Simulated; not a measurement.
The cadmium ion Cd3+, 45 electrons, occupied as [Ar] 3d10 4s1 4p6 4d9 4f1 (not the ground configuration). All-electron calculation, Dirac Kohn-Sham, LDA (Slater exchange, Perdew-Wang correlation), spin-unpolarised, spherical densities, finite nucleus; open shells fill j = l - 1/2 first; Fermi nuclear charge, rms radius 4.6087 fm. Program: a radial shooting solver on a logarithmic mesh with Libxc functionals.

Normalised radial functions P(r) = r R(r) (large component), r in bohr:

```
   r/bohr * 4s1/2 (the largest magnitude, 1.25, reaches the edge; | marks zero)
 0.005348                             |   *
  0.00719                             |    *
 0.009744                             |     *
   0.0131                             |     *
  0.01761                             |     *
  0.02368                             |    *
  0.03184                             | *
   0.0428                           * |
  0.05755                       *     |
  0.07799                   *         |
   0.1049                    *        |
    0.141                          *  |
   0.1895                             |       *
   0.2548                             |              *
   0.3426                             |          *
   0.4606                        *    |
   0.6243       *                     |
   0.8394  *                          |
    1.128          *                  |
    1.517                     *       |
     2.04                           * |
    2.743                             *
    3.687                             *
    4.997                             *
    6.719                             *
    9.033                             *
    12.14                             *
```

4s1/2: eigenvalue -152.41 eV, 3 radial nodes at r = 0.0382, 0.153, 0.426 bohr, <r> = 0.868 bohr, 90 % of the charge inside 1.26 bohr.

The calculation behind this took 0.17 s of wall time on one thread (processor not recorded).
